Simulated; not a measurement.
All-electron atom: the curium ion Cm+ in [Rn] 5f7 7s2 (the NIST ground configuration). All-electron calculation, Dirac Kohn-Sham, LDA (Slater exchange, Perdew-Wang correlation), spin-unpolarised, spherical densities, point nucleus; open shells are shared between the two j in proportion to 2j + 1. Program: a radial shooting solver on a logarithmic mesh with Libxc functionals.

Normalised radial functions P(r) = r R(r) (large component), r in bohr:

r,5f5/2,7s1/2
0.00218,0.0000,0.0416
0.003496,0.0000,0.0485
0.005604,0.0000,0.0489
0.008984,0.0001,0.0348
0.0144,0.0007,-0.0013
0.02328,0.0036,-0.0529
0.03732,0.0163,-0.0719
0.05983,0.0631,0.0031
0.09592,0.1937,0.1025
0.1538,0.4138,-0.0054
0.2465,0.4813,-0.1394
0.3984,-0.0028,0.1292
0.6387,-0.7567,0.0837
1.024,-0.9593,-0.3106
1.642,-0.5971,0.0394
2.632,-0.2202,0.5933
4.253,-0.0440,0.4763
6.819,-0.0035,0.1113
10.93,-0.0001,0.0053

5f5/2: eigenvalue -15.361 eV, 1 radial node at r = 0.398 bohr, <r> = 1.20 bohr, 90 % of the charge inside 1.93 bohr. 7s1/2: eigenvalue -10.766 eV, 6 radial nodes at r = 0.0142, 0.0591, 0.152, 0.332, 0.697, 1.60 bohr, <r> = 3.45 bohr, 90 % of the charge inside 4.96 bohr.

Timing: the run behind this took 0.32 s on one thread (processor not recorded).
